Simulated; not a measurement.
Exchange energies: the exact (Fock) value of the Kohn-Sham orbitals and density-functional approximations, as 100 (|E| - |E exact|)/|E exact|, negative where the magnitude is too small. Species: P14+ 1s1; Am2+ [Rn] 5f7; Cr [Ar] 3d5 4s1; Ca+ [Ar] 4s1; Rg [Rn] 5f14 6d10 7s1. Method: non-relativistic Kohn-Sham, exchange-only PBE, spin-polarised, spherical densities, point nucleus; computed with a radial shooting solver on a logarithmic mesh with Libxc functionals. Every spin shell is full or empty, so the densities are truly spherical. Functionals are evaluated on that one density, not self-consistently.

\begin{tabular}{lrrrrr}
functional & P14+ & Am2+ & Cr & Ca+ & Rg \\ \hline
exact (hartree) & -4.68111 & -454.504 & -47.5764 & -35.0604 & -586.827 \\
LDA & -14.21 & -3.52 & -6.41 & -7.38 & -3.29 \\
B88 & -0.85 & +0.06 & +0.36 & 0.00 & +0.02 \\
PBEsol & -6.31 & -1.67 & -2.69 & -3.28 & -1.59 \\
revPBE & -0.60 & -0.26 & +0.13 & -0.17 & -0.29 \\
PW86 & -0.33 & -0.45 & +0.63 & +0.42 & -0.52 \\
OPTX & -0.59 & +2.10 & +0.70 & +0.15 & +2.24 \\
G96 & -0.39 & +0.48 & +0.53 & +0.12 & +0.45 \\
APBE & -0.53 & +0.21 & +0.85 & +0.56 & +0.16 \\
TPSS & +0.01 & -0.47 & +0.40 & +0.16 & -0.52 \\
MS2 & +0.02 & -0.67 & +0.12 & 0.00 & -0.71 \\
MVS & +0.02 & +0.04 & +0.12 & -0.20 & +0.01 \\
\end{tabular}

Timing: 5 timed runs behind this needed 0.04 to 0.32 s of wall time each (median 0.14 s), on one thread (processor not recorded).
